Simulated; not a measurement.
Molecular dynamics of H6InNO3

The input (input.yaml):

```yaml
crystal:
  periodic: [false, false, false]
  atoms:
    - { symbol: In, position_ang: [-0.4026, -0.6222, 0.3817] }
    - { symbol: O, position_ang: [1.49, -0.0869, -1.047] }
    - { symbol: O, position_ang: [0.3092, -1.7121, 1.8372] }
    - { symbol: O, position_ang: [-2.1296, -1.2112, -0.3207] }
    - { symbol: H, position_ang: [0.9429, 1.0293, -0.7523] }
    - { symbol: "N", position_ang: [0.0218, 1.7748, -0.1216] }
    - { symbol: H, position_ang: [1.3362, -0.2251, -1.9819] }
    - { symbol: H, position_ang: [1.2644, -1.6489, 1.822] }
    - { symbol: H, position_ang: [-2.4518, -1.9012, 0.2611] }
    - { symbol: H, position_ang: [0.3209, 2.4059, 0.6088] }
    - { symbol: H, position_ang: [-0.7015, 2.1975, -0.6874] }
magnetization:
  spin_polarized: true
basis:
  gaussian: { orbitals: def2-SVP }
hamiltonian:
  xc: hf
md:
  timestep: 0.5
  n_steps: 150
  ensemble: nve
  temperature: 100.0
  initial_velocities: maxwell_boltzmann
  seed: 960874
```

Command:

```bash
$ dft run input.yaml --threads 2 --pin off --max-ram 3072MiB --backend cpu --events-out ev --progress --plain --runs-dir out
```

It starts from a rough guess of a transition structure, not a stationary point.

Output, in part (one step line in 2, the closing report, with atoms numbered from 0):

```
md step     0: t =     0.00 fs  T =   100.0 K  F+E_penalty+E_count = -12830.25766876 eV  E_kin = 0.116334 eV  conserved = -12830.14133476 eV  (37 SCF iters)
md step     2: t =     1.00 fs  T =    74.9 K  F+E_penalty+E_count = -12830.22801577 eV  E_kin = 0.087181 eV  conserved = -12830.14083483 eV  (31 SCF iters)
md step     4: t =     2.00 fs  T =    78.5 K  F+E_penalty+E_count = -12830.23230476 eV  E_kin = 0.091330 eV  conserved = -12830.14097495 eV  (31 SCF iters)
md step     6: t =     3.00 fs  T =   104.9 K  F+E_penalty+E_count = -12830.26341690 eV  E_kin = 0.121992 eV  conserved = -12830.14142452 eV  (29 SCF iters)
md step     8: t =     4.00 fs  T =   134.0 K  F+E_penalty+E_count = -12830.29724667 eV  E_kin = 0.155875 eV  conserved = -12830.14137197 eV  (30 SCF iters)
md step    10: t =     5.00 fs  T =   168.1 K  F+E_penalty+E_count = -12830.33657077 eV  E_kin = 0.195572 eV  conserved = -12830.14099922 eV  (30 SCF iters)
md step    12: t =     6.00 fs  T =   221.7 K  F+E_penalty+E_count = -12830.39926232 eV  E_kin = 0.257952 eV  conserved = -12830.14131040 eV  (30 SCF iters)
md step    14: t =     7.00 fs  T =   280.8 K  F+E_penalty+E_count = -12830.46850301 eV  E_kin = 0.326686 eV  conserved = -12830.14181668 eV  (30 SCF iters)
md step    16: t =     8.00 fs  T =   323.3 K  F+E_penalty+E_count = -12830.51769557 eV  E_kin = 0.376104 eV  conserved = -12830.14159151 eV  (29 SCF iters)
md step    18: t =     9.00 fs  T =   358.6 K  F+E_penalty+E_count = -12830.55831512 eV  E_kin = 0.417132 eV  conserved = -12830.14118317 eV  (29 SCF iters)
md step    20: t =    10.00 fs  T =   405.6 K  F+E_penalty+E_count = -12830.61309724 eV  E_kin = 0.471825 eV  conserved = -12830.14127213 eV  (29 SCF iters)
md step    22: t =    11.00 fs  T =   460.9 K  F+E_penalty+E_count = -12830.67775324 eV  E_kin = 0.536171 eV  conserved = -12830.14158255 eV  (30 SCF iters)
md step    24: t =    12.00 fs  T =   511.0 K  F+E_penalty+E_count = -12830.73591782 eV  E_kin = 0.594474 eV  conserved = -12830.14144374 eV  (36 SCF iters)
md step    26: t =    13.00 fs  T =   562.1 K  F+E_penalty+E_count = -12830.79509104 eV  E_kin = 0.653948 eV  conserved = -12830.14114296 eV  (28 SCF iters)
md step    28: t =    14.00 fs  T =   626.0 K  F+E_penalty+E_count = -12830.86987355 eV  E_kin = 0.728288 eV  conserved = -12830.14158540 eV  (29 SCF iters)
md step    30: t =    15.00 fs  T =   684.0 K  F+E_penalty+E_count = -12830.93795827 eV  E_kin = 0.795759 eV  conserved = -12830.14219938 eV  (28 SCF iters)
md step    32: t =    16.00 fs  T =   710.0 K  F+E_penalty+E_count = -12830.96821839 eV  E_kin = 0.825955 eV  conserved = -12830.14226381 eV  (28 SCF iters)
md step    34: t =    17.00 fs  T =   702.9 K  F+E_penalty+E_count = -12830.95971146 eV  E_kin = 0.817667 eV  conserved = -12830.14204409 eV  (28 SCF iters)
md step    36: t =    18.00 fs  T =   677.0 K  F+E_penalty+E_count = -12830.92937752 eV  E_kin = 0.787628 eV  conserved = -12830.14174909 eV  (27 SCF iters)
md step    38: t =    19.00 fs  T =   647.0 K  F+E_penalty+E_count = -12830.89439995 eV  E_kin = 0.752683 eV  conserved = -12830.14171727 eV  (27 SCF iters)
md step    40: t =    20.00 fs  T =   615.9 K  F+E_penalty+E_count = -12830.85815940 eV  E_kin = 0.716483 eV  conserved = -12830.14167602 eV  (27 SCF iters)
md step    42: t =    21.00 fs  T =   589.0 K  F+E_penalty+E_count = -12830.82657191 eV  E_kin = 0.685245 eV  conserved = -12830.14132656 eV  (27 SCF iters)
md step    44: t =    22.00 fs  T =   582.0 K  F+E_penalty+E_count = -12830.81836955 eV  E_kin = 0.677044 eV  conserved = -12830.14132542 eV  (27 SCF iters)
md step    46: t =    23.00 fs  T =   598.3 K  F+E_penalty+E_count = -12830.83730318 eV  E_kin = 0.696079 eV  conserved = -12830.14122412 eV  (27 SCF iters)
md step    48: t =    24.00 fs  T =   644.6 K  F+E_penalty+E_count = -12830.89089637 eV  E_kin = 0.749923 eV  conserved = -12830.14097373 eV  (28 SCF iters)
md step    50: t =    25.00 fs  T =   729.3 K  F+E_penalty+E_count = -12830.98991164 eV  E_kin = 0.848370 eV  conserved = -12830.14154133 eV  (27 SCF iters)
md step    52: t =    26.00 fs  T =   823.0 K  F+E_penalty+E_count = -12831.10012809 eV  E_kin = 0.957484 eV  conserved = -12830.14264386 eV  (28 SCF iters)
md step    54: t =    27.00 fs  T =   875.0 K  F+E_penalty+E_count = -12831.16063041 eV  E_kin = 1.017935 eV  conserved = -12830.14269539 eV  (27 SCF iters)
md step    56: t =    28.00 fs  T =   884.1 K  F+E_penalty+E_count = -12831.17004920 eV  E_kin = 1.028567 eV  conserved = -12830.14148255 eV  (27 SCF iters)
md step    58: t =    29.00 fs  T =   903.8 K  F+E_penalty+E_count = -12831.19271065 eV  E_kin = 1.051478 eV  conserved = -12830.14123250 eV  (42 SCF iters)
md step    60: t =    30.00 fs  T =   946.0 K  F+E_penalty+E_count = -12831.24282930 eV  E_kin = 1.100533 eV  conserved = -12830.14229629 eV  (27 SCF iters)
md step    62: t =    31.00 fs  T =   966.5 K  F+E_penalty+E_count = -12831.26677259 eV  E_kin = 1.124399 eV  conserved = -12830.14237326 eV  (27 SCF iters)
md step    64: t =    32.00 fs  T =   961.3 K  F+E_penalty+E_count = -12831.25967227 eV  E_kin = 1.118321 eV  conserved = -12830.14135164 eV  (27 SCF iters)
md step    66: t =    33.00 fs  T =   976.6 K  F+E_penalty+E_count = -12831.27700743 eV  E_kin = 1.136106 eV  conserved = -12830.14090131 eV  (27 SCF iters)
md step    68: t =    34.00 fs  T =  1034.4 K  F+E_penalty+E_count = -12831.34478209 eV  E_kin = 1.203347 eV  conserved = -12830.14143532 eV  (27 SCF iters)
md step    70: t =    35.00 fs  T =  1109.0 K  F+E_penalty+E_count = -12831.43217742 eV  E_kin = 1.290087 eV  conserved = -12830.14209036 eV  (27 SCF iters)
md step    72: t =    36.00 fs  T =  1166.6 K  F+E_penalty+E_count = -12831.49958140 eV  E_kin = 1.357202 eV  conserved = -12830.14237925 eV  (27 SCF iters)
md step    74: t =    37.00 fs  T =  1194.0 K  F+E_penalty+E_count = -12831.53136177 eV  E_kin = 1.389011 eV  conserved = -12830.14235057 eV  (27 SCF iters)
md step    76: t =    38.00 fs  T =  1199.8 K  F+E_penalty+E_count = -12831.53745718 eV  E_kin = 1.395752 eV  conserved = -12830.14170496 eV  (27 SCF iters)
md step    78: t =    39.00 fs  T =  1213.7 K  F+E_penalty+E_count = -12831.55371184 eV  E_kin = 1.411984 eV  conserved = -12830.14172822 eV  (27 SCF iters)
md step    80: t =    40.00 fs  T =  1234.2 K  F+E_penalty+E_count = -12831.57824954 eV  E_kin = 1.435790 eV  conserved = -12830.14245948 eV  (27 SCF iters)
md step    82: t =    41.00 fs  T =  1233.1 K  F+E_penalty+E_count = -12831.57663540 eV  E_kin = 1.434548 eV  conserved = -12830.14208710 eV  (27 SCF iters)
md step    84: t =    42.00 fs  T =  1223.3 K  F+E_penalty+E_count = -12831.56472361 eV  E_kin = 1.423109 eV  conserved = -12830.14161431 eV  (27 SCF iters)
md step    86: t =    43.00 fs  T =  1227.5 K  F+E_penalty+E_count = -12831.56948818 eV  E_kin = 1.427960 eV  conserved = -12830.14152863 eV  (27 SCF iters)
md step    88: t =    44.00 fs  T =  1252.9 K  F+E_penalty+E_count = -12831.59901156 eV  E_kin = 1.457493 eV  conserved = -12830.14151864 eV  (27 SCF iters)
md step    90: t =    45.00 fs  T =  1295.7 K  F+E_penalty+E_count = -12831.64963889 eV  E_kin = 1.507328 eV  conserved = -12830.14231125 eV  (27 SCF iters)
md step    92: t =    46.00 fs  T =  1317.3 K  F+E_penalty+E_count = -12831.67563436 eV  E_kin = 1.532461 eV  conserved = -12830.14317334 eV  (27 SCF iters)
md step    94: t =    47.00 fs  T =  1287.8 K  F+E_penalty+E_count = -12831.63999411 eV  E_kin = 1.498123 eV  conserved = -12830.14187101 eV  (26 SCF iters)
md step    96: t =    48.00 fs  T =  1265.2 K  F+E_penalty+E_count = -12831.61284577 eV  E_kin = 1.471836 eV  conserved = -12830.14100949 eV  (28 SCF iters)
md step    98: t =    49.00 fs  T =  1286.7 K  F+E_penalty+E_count = -12831.63912850 eV  E_kin = 1.496874 eV  conserved = -12830.14225446 eV  (27 SCF iters)
md step   100: t =    50.00 fs  T =  1301.8 K  F+E_penalty+E_count = -12831.65687857 eV  E_kin = 1.514407 eV  conserved = -12830.14247156 eV  (27 SCF iters)
md step   102: t =    51.00 fs  T =  1292.9 K  F+E_penalty+E_count = -12831.64571224 eV  E_kin = 1.504044 eV  conserved = -12830.14166866 eV  (36 SCF iters)
md step   104: t =    52.00 fs  T =  1294.8 K  F+E_penalty+E_count = -12831.64736873 eV  E_kin = 1.506307 eV  conserved = -12830.14106217 eV  (32 SCF iters)
md step   106: t =    53.00 fs  T =  1335.5 K  F+E_penalty+E_count = -12831.69520979 eV  E_kin = 1.553688 eV  conserved = -12830.14152203 eV  (30 SCF iters)
md step   108: t =    54.00 fs  T =  1389.8 K  F+E_penalty+E_count = -12831.75970936 eV  E_kin = 1.616757 eV  conserved = -12830.14295280 eV  (29 SCF iters)
md step   110: t =    55.00 fs  T =  1393.9 K  F+E_penalty+E_count = -12831.76467337 eV  E_kin = 1.621550 eV  conserved = -12830.14312310 eV  (31 SCF iters)
md step   112: t =    56.00 fs  T =  1346.7 K  F+E_penalty+E_count = -12831.70806617 eV  E_kin = 1.566615 eV  conserved = -12830.14145127 eV  (31 SCF iters)
md step   114: t =    57.00 fs  T =  1320.0 K  F+E_penalty+E_count = -12831.67711492 eV  E_kin = 1.535576 eV  conserved = -12830.14153942 eV  (30 SCF iters)
md step   116: t =    58.00 fs  T =  1308.8 K  F+E_penalty+E_count = -12831.66570365 eV  E_kin = 1.522593 eV  conserved = -12830.14311105 eV  (31 SCF iters)
md step   118: t =    59.00 fs  T =  1245.4 K  F+E_penalty+E_count = -12831.59128666 eV  E_kin = 1.448832 eV  conserved = -12830.14245484 eV  (31 SCF iters)
md step   120: t =    60.00 fs  T =  1152.9 K  F+E_penalty+E_count = -12831.48207863 eV  E_kin = 1.341205 eV  conserved = -12830.14087407 eV  (32 SCF iters)
md step   122: t =    61.00 fs  T =  1103.1 K  F+E_penalty+E_count = -12831.42401594 eV  E_kin = 1.283247 eV  conserved = -12830.14076891 eV  (33 SCF iters)
md step   124: t =    62.00 fs  T =  1103.5 K  F+E_penalty+E_count = -12831.42563453 eV  E_kin = 1.283796 eV  conserved = -12830.14183847 eV  (32 SCF iters)
md step   126: t =    63.00 fs  T =  1105.2 K  F+E_penalty+E_count = -12831.42810981 eV  E_kin = 1.285751 eV  conserved = -12830.14235871 eV  (32 SCF iters)
md step   128: t =    64.00 fs  T =  1084.6 K  F+E_penalty+E_count = -12831.40332818 eV  E_kin = 1.261724 eV  conserved = -12830.14160370 eV  (33 SCF iters)
md step   130: t =    65.00 fs  T =  1078.6 K  F+E_penalty+E_count = -12831.39559746 eV  E_kin = 1.254731 eV  conserved = -12830.14086608 eV  (34 SCF iters)
md step   132: t =    66.00 fs  T =  1113.9 K  F+E_penalty+E_count = -12831.43812243 eV  E_kin = 1.295786 eV  conserved = -12830.14233614 eV  (33 SCF iters)
md step   134: t =    67.00 fs  T =  1127.4 K  F+E_penalty+E_count = -12831.45466731 eV  E_kin = 1.311562 eV  conserved = -12830.14310482 eV  (33 SCF iters)
md step   136: t =    68.00 fs  T =  1086.1 K  F+E_penalty+E_count = -12831.40510034 eV  E_kin = 1.263455 eV  conserved = -12830.14164541 eV  (33 SCF iters)
md step   138: t =    69.00 fs  T =  1049.6 K  F+E_penalty+E_count = -12831.36227373 eV  E_kin = 1.221034 eV  conserved = -12830.14123994 eV  (28 SCF iters)
md step   140: t =    70.00 fs  T =  1041.6 K  F+E_penalty+E_count = -12831.35367051 eV  E_kin = 1.211734 eV  conserved = -12830.14193700 eV  (29 SCF iters)
md step   142: t =    71.00 fs  T =  1034.2 K  F+E_penalty+E_count = -12831.34510198 eV  E_kin = 1.203114 eV  conserved = -12830.14198769 eV  (29 SCF iters)
md step   144: t =    72.00 fs  T =  1020.6 K  F+E_penalty+E_count = -12831.32913265 eV  E_kin = 1.187342 eV  conserved = -12830.14179062 eV  (29 SCF iters)
md step   146: t =    73.00 fs  T =  1010.4 K  F+E_penalty+E_count = -12831.31704144 eV  E_kin = 1.175401 eV  conserved = -12830.14164021 eV  (29 SCF iters)
md step   148: t =    74.00 fs  T =  1011.3 K  F+E_penalty+E_count = -12831.31822458 eV  E_kin = 1.176543 eV  conserved = -12830.14168110 eV  (28 SCF iters)
md step   150: t =    75.00 fs  T =  1018.8 K  F+E_penalty+E_count = -12831.32731083 eV  E_kin = 1.185153 eV  conserved = -12830.14215784 eV  (36 SCF iters)
Total energy: -12831.32731083 eV, -471.5425812870 hartree
Atom 0 at    -0.258650    -0.650301     0.243443 Å, force     0.463224    -0.584760    -0.640212 eV/Å
Atom 1 at     1.182352    -0.984410    -1.196526 Å, force    -1.417071     0.618664     0.703339 eV/Å
Atom 2 at     0.258633    -1.321366     2.074950 Å, force    -0.854640     0.616203    -0.483295 eV/Å
Atom 3 at    -2.181056    -0.964925    -0.338839 Å, force     1.153653     0.926977     0.231708 eV/Å
Atom 4 at    -0.085737     2.886883     0.112985 Å, force     1.300696     0.541748    -1.248525 eV/Å
Atom 5 at    -0.550022     2.193169     0.629165 Å, force    -0.937079    -0.262883     0.936872 eV/Å
Atom 6 at     2.073271    -1.136640    -0.948535 Å, force     0.345574    -0.027615     0.257819 eV/Å
Atom 7 at     1.116578    -1.588761     2.335347 Å, force     0.487184    -0.050839    -0.087932 eV/Å
Atom 8 at    -2.461254    -1.824417    -0.094203 Å, force    -0.283089    -0.507587     0.135852 eV/Å
Atom 9 at    -0.384592     2.526062     1.566675 Å, force     0.277803    -0.577407     0.391085 eV/Å
Atom 10 at    -1.495808     2.516336     0.501525 Å, force    -0.536254    -0.692502    -0.196712 eV/Å
Dipole moment:     0.309704     1.023627     0.477807 e Å
```

All steps were run. The conserved energy stayed within 0.18 meV per atom of its start (net change -0.075 meV per atom), so the integration is sound. The system heated up, since it started high on the potential surface and ran downhill. A run of 0.075 ps of so small a system gives no equilibrium averages. The orbitals stay closed-shell, which can raise the energy where a bond breaks towards radicals; this wasn't checked here.

The step under study would form In1–N6, O2–H5 and break In1–O2, H5–N6. These pairs go: In1–N6 2.49 → 2.88 Å, O2–H5 1.28 → 4.28 Å, In1–O2 2.43 → 2.06 Å, H5–N6 1.34 → 0.98 Å. In the last frame they stand as before the step (other bonds may differ from the relaxed reactants and products). It ends as H3InO3 + H3N. Pairs count as bonded within 1.25 times the sum of covalent radii (0.12 Å more for H–H).

Last frame:

```xyz
11
Properties=species:S:1:pos:R:3
In -0.259 -0.650 0.243
O 1.182 -0.984 -1.196
O 0.259 -1.321 2.075
O -2.181 -0.965 -0.339
H -0.086 2.887 0.113
N -0.550 2.193 0.629
H 2.073 -1.137 -0.949
H 1.117 -1.589 2.335
H -2.461 -1.824 -0.094
H -0.385 2.526 1.567
H -1.496 2.516 0.501
```

Time of the run: 12 min on 2 CPU threads of a shared host.
